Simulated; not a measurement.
Spin states of MoF4, started square planar. Each multiplicity (1, 3) was relaxed separately from this start (or a copy with other small noise):

```xyz
5

Mo    -0.0232     0.0426     0.0150
F      2.0938    -0.0387    -0.0256
F      0.0404     2.0958    -0.0180
F     -2.1460     0.0164    -0.0028
F      0.0349    -2.1162     0.0315
```

Charge 0. Energies are electronic, without zero-point terms. Only these multiplicities were tried. The multiplicity alone is fixed; the spatial state is the one that the search reached.

Results with PBE0/def2-TZVP with def2 ECPs (unrestricted):

```tsv
state	ΔE (kcal/mol)	<S²>	point group	bonding	Hessian
broken-symmetry M_S = 0 state	9.7	0.99	D2d	same bonds, tetrahedral	minimum
triplet	0.0	2.01	Td	same bonds, tetrahedral	minimum
```

- broken-symmetry M_S = 0 state: distances Mo1–F2 1.845 Å, Mo1–F3 1.845 Å, Mo1–F4 1.845 Å, Mo1–F5 1.845 Å; angles at Mo1 103, 103, 113, 113, 113, 113°.
- triplet: distances Mo1–F2 1.847 Å, Mo1–F3 1.847 Å, Mo1–F4 1.847 Å, Mo1–F5 1.847 Å; angles at Mo1 109, 109, 109, 109, 109, 110°.

Spin–orbit coupling is left out, which matters for heavy atoms.
broken-symmetry M_S = 0 state: With <S²> = 0.99, this M_S = 0 solution mixes singlet and triplet and is not a pure singlet.
